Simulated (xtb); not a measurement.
HO₃S, charge -1, singlet, at a GFN2-xTB geometry (a state made from the parent by changing its charge). Base run: GFN2-xTB run with xtb.

Here is a job for xtb.
```
$ xtb mol.xyz --gfn 2 --chrg -1 --json

# file mol.xyz
5

O     -0.30337657     1.37094129     0.14916757
S     -0.22682072    -0.02602722    -0.35122204
O     -0.98528832    -0.96344190     0.49967529
O      1.51716200    -0.40113072    -0.00777511
H      1.80115449     0.36548603     0.49101065
```

Variants of this job, named by their change:

| change | ΔE vs base (kJ/mol) | HOMO-LUMO gap (eV) | G_solv (kcal/mol) | SCF cycles |
|---|---|---|---|---|
| base | 0.00 | 5.43 | - | 11 |
| alpb = acetone | -245.2 | 5.51 | -58.96 | 10 |
| acc = 30 | 0.00 | 5.43 | - | 8 |
| etemp = 10000 | -21.13 | 5.50 | - | 11 |
| acc = 0.1 | 0.00 | 5.43 | - | 12 |
| alpb = benzene | -229.7 | 5.50 | -55.08 | 10 |
| etemp = 5000 | -0.36 | 5.43 | - | 11 |

ALPB and GBSA are two models with their own fitted parameters for each solvent, which aren't always the measured dielectric constant.
